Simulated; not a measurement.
Reactions of C₂H₉BOSi (`BCC(O)[SiH3]`).

Isolated molecules relaxed with PBE0-D4/def2-TZVP; ΔE leaves out vibrations. CBS: MP2 limit from def2 TZ/QZ plus the TZ coupled-cluster correction, frozen cores. This one scheme is used for every species. DFT in def2-TZVPP. B3LYP here is the variant with VWN-RPA as its local correlation; programs differ in this. For Br outer-core shells are correlated without core-valence functions, which leaves a few kJ/mol of doubt a bond. Scalar relativity is left out up to krypton. Each species was taken in one conformer, which may not be the lowest.

| reaction | CCSD(T)/CBS(def2) (kJ/mol) |
| --- | --- |
| `BCC(O)[SiH3]` + `CO[SiH2]N` → `BN[SiH2]OC` + `CC(O)[SiH3]` | -133 |
| `BCC(O)[SiH3]` + H₂O → `OC(O)[SiH3]` + `BC` | 22 |
| `BCC(O)[SiH3]` + `C[SiH](F)[SiH3]` → `B[Si](C)(F)[SiH3]` + `CC(O)[SiH3]` | 23 |
| `BCC(O)[SiH3]` + `B[SiH2]F` → `BB[SiH2]F` + `CC(O)[SiH3]` | -16 |
| `BCC(O)[SiH3]` + `[OH][Al]([OH])[Br]` → `[OH][Al]([Br])[O][SiH3]` + `BCCO` | ? |

Question: Fill in the missing values. (Estimate.)

Answer: Computed: `BCC(O)[SiH3]` + `[OH][Al]([OH])[Br]` → `[OH][Al]([Br])[O][SiH3]` + `BCCO`: -127.8 kJ/mol.

Largest T1 diagnostic: 0.014, for `BB[SiH2]F`.

Wall times of runs on species here (3 to 14 atoms): PBE0-D4/def2-TZVPP single point (14 runs), 0.2 to 4.5 s each; PBE0-D4/def2-TZVP vibrational analysis (10 runs), 0.8 s to 2.6 min each. They ran on 2 to 4 threads of various AMD EPYC, Arm Neoverse and Intel Xeon processors (where recorded). Some hosts were shared, and the program was a development build.
